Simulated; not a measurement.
Values are calculated unless marked as measured or tabulated.
Ra4+, 84 electrons, occupied as [Hg] 6p4. Code: a radial shooting solver on a logarithmic mesh with Libxc functionals. Model: scalar-relativistic Kohn-Sham, LDA (Slater exchange, Perdew-Wang correlation), spin-polarised, spherical densities, finite nucleus; open shells are filled with parallel spins first (spin-orbit coupling, left out, can overturn this in heavy ions); Fermi nuclear charge, rms radius 5.7211 fm.

Unscreened Slater integrals over Kohn-Sham orbitals (cm^-1). They are taken over the spin-up orbitals.

integral,value
"F0(6p,6p)",102090
"F2(6p,6p)",56406
"F0(6p,6s)",110100
"G1(6p,6s)",70088
"F0(6p,5d)",123340
"F2(6p,5d)",42601
"G1(6p,5d)",13887
"G3(6p,5d)",12984
"F0(6s,6s)",121570
"F0(6s,5d)",142400
"G2(6s,5d)",26601
"F0(5d,5d)",198940
"F2(5d,5d)",105380
"F4(5d,5d)",71446

Derived for the open shells (J is the average intra-shell exchange parameter used in DFT+U). 6p: J = F2/5 = 11280 cm^-1.

The calculation behind this took 5.5 s of wall time on one thread (processor not recorded).
